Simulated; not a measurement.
A nudged elastic band was laid between two geometries of H4OSi + H6N2Si (15 atoms, charge 0, multiplicity 1).

Method: RKS PBE-D4/cc-pVDZ.

```
movable images  : 7
climbing image  : yes
spring          : 5.0 eV/Å²
optimiser       : quadratic models (default)
start path      : through a guess of the saddle point
force threshold : 0.05 eV/Å
iteration limit : 60
end points      : relaxed
```

First end point:

```xyz
15
Properties=species:S:1:pos:R:3
Si -0.935 -0.463 -1.538
N 0.438 -1.369 -0.817
H -1.424 -0.971 -2.877
H -2.031 -0.665 -0.510
N -0.269 1.128 -1.814
H 0.938 -0.109 0.346
O 0.996 0.750 0.877
Si 0.525 0.566 2.496
H 0.166 -2.261 -0.383
H 1.205 -1.560 -1.475
H -0.832 1.786 -2.362
H 0.082 1.573 -0.952
H 1.521 -0.250 3.300
H -0.827 -0.111 2.631
H 0.447 1.955 3.076
```

Last end point:

```xyz
15
Properties=species:S:1:pos:R:3
Si -1.326 0.235 -0.548
N 1.436 -1.926 -0.881
H -1.711 -0.992 -1.334
H -2.508 1.148 -0.341
N -0.073 1.243 -1.244
H 0.700 -1.848 -0.160
O -0.785 -0.391 0.944
Si 0.083 0.467 2.140
H 0.930 -1.877 -1.778
H 1.955 -1.038 -0.811
H 0.674 0.782 -1.773
H -0.373 2.095 -1.728
H 1.559 0.478 1.818
H -0.147 -0.267 3.435
H -0.415 1.889 2.261
```

Question: What changes between the two ends?

Answer: Bonds broken: Si1–N2, H6–O7. Bonds formed: Si1–O7, N2–H6. H4OSi + H6N2Si becomes H3N + H7NOSi2.

Question: Give the energies along the band, and the barrier.

Answer: The run converged. The highest image is number 4 of 0 to 8, 0.61 eV above the first end and 0.74 eV above the last; the last end lies 0.13 eV below the first. A vibrational analysis at the climbing image gives one clearly imaginary mode, 425i cm⁻¹: a first-order saddle point. The orbitals stay closed-shell, which can raise the energy where a bond breaks towards radicals; this wasn't checked here.

```tsv
image	path coordinate (Å)	energy (eV)	Si1–N2 (Å)	H6–O7 (Å)	Si1–O7 (Å)
0	0.00	0.00	1.80	1.01	3.32
1	2.08	0.02	1.80	1.01	3.30
2	4.16	0.02	1.80	1.01	3.38
3	6.24	0.06	1.79	1.01	3.25
4	8.32	0.61	1.91	1.33	2.25
5	10.47	0.28	2.07	2.18	1.82
6	12.62	0.04	2.41	2.27	1.74
7	14.76	-0.11	3.48	2.36	1.71
8	16.90	-0.13	3.52	2.36	1.71
```

Question: What is the geometry of the highest image?

Answer: 
```xyz
15
Properties=species:S:1:pos:R:3
Si -0.744 -0.158 -1.223
N 0.203 -1.758 -0.802
H -0.926 -0.367 -2.729
H -2.130 -0.292 -0.657
N 0.306 1.228 -1.270
H 0.268 -1.321 0.297
O -0.182 -0.254 0.950
Si 0.302 0.703 2.231
H -0.333 -2.630 -0.907
H 1.094 -1.845 -1.309
H 0.269 1.807 -2.113
H 0.451 1.782 -0.421
H 0.807 2.057 1.742
H 1.440 0.067 3.008
H -0.827 0.981 3.203
```

Question: What are the harmonic wavenumbers there?

Answer: 425i, 48, 73, 109, 164, 272, 298, 356, 391, 464, 492, 609, 634, 668, 696, 712, 788, 803, 874, 894, 903, 910, 934, 959, 999, 1040, 1450, 1460, 1481, 1859, 2034, 2046, 2089, 2098, 2153, 3411, 3454, 3509, 3567 cm⁻¹.

Time of the run: 8.8 min on 4 threads of Arm Neoverse N1, on a shared host, peak memory 0.2 GiB.
